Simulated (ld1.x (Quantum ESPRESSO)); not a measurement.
# PBE PAW dataset for Lr, fully relativistic all-electron reference.

- Element: lawrencium (Lr)
- Generator: ld1.x (Quantum ESPRESSO) 7.5
- Type: PAW
- Functional: PBE
- Relativity: fully relativistic
- Frozen core: [Xe] 4f14 5d10
- Valence charge: 25
- Reference configuration: 5f14 6s2 6p6 6d0 7s2 7p1
- Partial waves: 6s (bound): rcut 1.75, rcutus 2.20 bohr; 7s (bound): rcut 1.75, rcutus 2.20 bohr; 6p (bound): rcut 2.15, rcutus 2.70 bohr; 7p (bound): rcut 2.15, rcutus 2.70 bohr; 6d (bound, empty): rcut 3.40, rcutus 3.90 bohr; 6d channel at 0.5 Ry: rcut 3.40, rcutus 3.90 bohr; 5f (bound): rcut 1.25, rcutus 1.30 bohr; 5f channel at 0.65 Ry: rcut 1.25, rcutus 1.30 bohr
- Local potential: all-electron potential smoothed inside 2.00 bohr (lloc = -1)
- Core correction: a·sin(br)/r model core, default radius (ld1.x builds one for every PAW set, though the input has nlcc=.false.)
- Augmentation charge: PSQ, inside the norm-conserving radii

Open shells are filled in proportion to 2j + 1 (rel_dist='average').

Poles of the logarithmic derivatives, all-electron (AE) and pseudo (PS). s: poles at -0.1, 2.9 (AE) and -0.1, 2.9 (PS) Ry. p1/2: poles at 0.4, 3.7 (AE) and 0.4, 3.2 (PS) Ry. p3/2: poles at -2.1, 0.9, 4.4 (AE) and -2.1, 0.9, 4.0 (PS) Ry. d3/2: poles at -0.1, 2.2 (AE) and 0.1, 1.1 (PS) Ry. d5/2: poles at -0.0, 2.3 (AE) and -0.1, -0.1, 1.2 (PS) Ry. f5/2: poles at 1.6, 4.4 (AE) and 1.6, 4.4 (PS) Ry. f7/2: poles at 1.6, 4.5 (AE) and 1.6, 4.5 (PS) Ry. Test radius 4.25 bohr.

* Configuration tests: test run stopped at test 5 of 7 (negative norm?), 1 before it not solved
* Density cutoff estimated by the generator: 450 Ry

The ghost test of this file was not conclusive.

Run time: the calculation behind this needed 5.8 s on one thread (processor not recorded).
